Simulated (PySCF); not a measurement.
Here is a job for PySCF.
```python
from pyscf import gto, scf, dft

mol = gto.Mole()
mol.atom = '''
    C     1.449594    0.824541    1.180045
    C     0.840397    0.072580    0.077224
    C     1.570844    0.380696   -1.242600
    O     0.948034   -1.332436    0.306461
    B    -0.241839   -1.923405    0.052349
    O    -1.228855   -1.040667   -0.235692
    C    -0.744738    0.281505   -0.044207
    C    -1.198247    1.167250   -1.198473
    C    -1.323393    0.809916    1.272738
    H     1.755944    1.840154    1.030076
    H     1.640508    0.345471    2.118160
    H     1.514850    1.438215   -1.479618
    H     1.143870   -0.206130   -2.051776
    H     2.614030    0.095768   -1.127793
    H    -0.400404   -3.074053    0.072338
    H    -2.283479    1.237721   -1.174985
    H    -0.779572    2.164452   -1.096552
    H    -0.910122    0.746286   -2.156560
    H    -1.021072    0.167717    2.096147
    H    -0.975967    1.822080    1.460958
    H    -2.409570    0.805245    1.213347
'''
mol.basis = 'sto-3g'
mol.charge = 0
mol.spin = 1
mol.verbose = 5
mol.build()

mf = dft.UKS(mol)
mf.xc = 'pbe0'
mf.disp = 'd3zero'
mf.kernel()
```

Give the Mulliken (on the basis functions themselves) charges in atom order at the level PBE0-D3ZERO/STO-3G (PySCF).

C1 -0.15, C2 0.10, C3 -0.25, O4 -0.25, B5 0.26, O6 -0.25, C7 0.12, C8 -0.25, C9 -0.25, H10 0.08, H11 0.09, H12 0.09, H13 0.09, H14 0.09, H15 -0.04, H16 0.09, H17 0.09, H18 0.09, H19 0.09, H20 0.09, H21 0.09

What dipole moment does PBE0-D3ZERO/STO-3G give?

2.47 D

Predict the nuclear repulsion energy at this geometry (it doesn't depend on the functional or basis).

488.6158 Eh

The charges and dipole moment belong to the state on which the SCF converged, which isn't shown to be the lowest.

Roughly what does it cost on one core?

very roughly 18 core-seconds.
